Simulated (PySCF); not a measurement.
Species: C₈H₆FO₂ (charge -1).
Numbering: `[O:1]=[C:2]([O-:3])[c:4]1[cH:5][cH:6][c:7]([CH2:8][F:9])[cH:10][cH:11]1`

Geometry (GFN2-xTB, Å), atoms numbered from 1 in this order:
```xyz
17
C8H6FO2 angstrom
O      3.759   -0.075    0.722
C      3.115   -0.173   -0.331
O      3.516   -0.330   -1.492
C      1.558   -0.082   -0.169
C      0.990    0.096    1.085
C     -0.381    0.186    1.234
C     -1.213    0.100    0.124
C     -2.702    0.196    0.282
F     -3.282   -1.048    0.513
C     -0.648   -0.087   -1.134
C      0.724   -0.175   -1.274
H      1.653    0.163    1.937
H     -0.818    0.326    2.216
H     -2.980    0.813    1.145
H     -3.184    0.580   -0.625
H     -1.294   -0.161   -2.001
H      1.180   -0.317   -2.244
```

NICS = −σ at a ghost point: NICS(0) at the centroid of the ring atoms, NICS(1) 1 Å to either side along the normal of their mean plane, zz for the tensor component along that normal. Level: GIAO PBE0/pcSseg-1 (PySCF, non-relativistic, gas phase) on the GFN2-xTB geometry, one conformer.

Ring bond lengths (Å), with Mayer bond orders in brackets: C4–C5 1.388 (1.40), C5–C6 1.382 (1.41), C6–C7 1.391 (1.38), C7–C10 1.391 (1.38), C10–C11 1.382 (1.41), C11–C4 1.388 (1.40).

Question: Give the NICS values of each ring in ppm.

Answer: 
```csv
ring,type,NICS(0),"NICS(1), two faces","NICS(1)zz, two faces",rms pucker (Å),"centre to ring atoms, mean (Å)"
C4–C5–C6–C7–C10–C11,6-membered carbocycle; formal bonds all aromatic,-8.7,-11.9 / -11.5,-28.9 / -28.1,0.00,1.39
```

Question: What do they say, and how far can they be read as aromaticity?

Answer: 
- C4–C5–C6–C7–C10–C11: mean NICS(1)zz -28.5 ppm, shielded, aromatic by this magnetic criterion (flat ring, no four-coordinate atom).

Question: How equal are the bonds by HOMA? HOMA = 1 − mean of α(R − Ropt)² over the ring bonds, with Krygowski's 1993 parameters (CC: Ropt 1.388 Å, α 257.7 Å⁻²).

Answer: 
- C4–C5–C6–C7–C10–C11: HOMA 1.00 = 1 − EN − GEO, with mean bond length 1.387 Å, EN = α(Ropt − mean)² = 0.000 and GEO = α × variance = 0.004. The geometric and the magnetic index point the same way.

Question: At the second NICS(1) probe listed for ring C4–C5–C6–C7–C10–C11, 1 Å off the ring, how large is the induced field along the normal in 14.1 T applied along it?

Answer: NICSzz × B0 = -28.1 ppm × 14.1 T = -396 μT, against the applied field.

Timing: the PBE0/pcSseg-1 NMR shielding run behind this (17 atoms in its input) took 42 s on one thread of Intel Xeon Platinum 8488C, with a peak memory of 0.95 GiB. The machine was shared with other jobs.
